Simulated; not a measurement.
Relaxed structures of C2H2OSe, closed shell (PBE0-D4/def2-TZVP; forces vanish, vibrations not checked; lower isomers may exist, and structures with a doubtful reference or unclear bonds are left out; Å). Program: an electronic-structure code. Basis: def2-TZVPP. Cores are frozen in the correlated methods. Filled d shells of the heavier atoms are correlated. The def2 sets are not built for correlating such inner shells, so the correlated values are less sure here.

Task: Rank them by CCSD(T) energy, lowest first, and give each one's height above the lowest. Links in brackets join atoms within 1.22 times the sum of their covalent radii (1.1 for two metals). (Judge from chemistry; the value comes from the calculation.)
A.
C₂H₂OSe ([OH][C]1[CH][Se]1)
```
6
angstrom
C -0.0053 -0.5015 -0.1921
C 0.1357 0.2924 0.7961
Se 0.5567 -1.6229 1.2912
O -0.3216 -0.6288 -1.4617
H -0.2494 -1.5543 -1.7181
H 0.1221 1.2439 1.2895
```
B.
C₂H₂OSe ([O][C][CH][SeH])
```
6
angstrom
C 0.0131 -0.0408 -0.5650
C 0.0075 -0.2592 0.7277
Se 0.2245 -2.0662 1.2589
O 0.0210 0.1278 -1.7069
H 1.6855 -2.0265 1.4647
H -0.1657 0.5412 1.4312
```
C.
C₂H₂OSe ([O][C]1[CH2][Se]1)
```
6
angstrom
C 0.0518 -0.3298 -0.3208
C 0.1343 0.4533 0.8921
Se 0.7184 -1.4540 1.1001
O -0.2264 -0.3509 -1.4645
H 0.9287 1.1898 0.9666
H -0.7937 0.7090 1.3943
```

Result: Computed: C (0.000 eV), B (0.078 eV), A (1.655 eV). Heights count from the lowest.

No T1 diagnostic of these runs exceeds 0.016.

For scale, one of the runs: CCSD(T)/def2-TZVPP, 169 basis functions, launched by `dft run in.yaml --threads 2 --pin off --events-out ev --progress --plain --max-ram 4352MiB`. Time: 84 s of wall clock on 2 CPU threads of an Arm Neoverse V1; the host was shared. Peak host memory: 1.5 GiB.
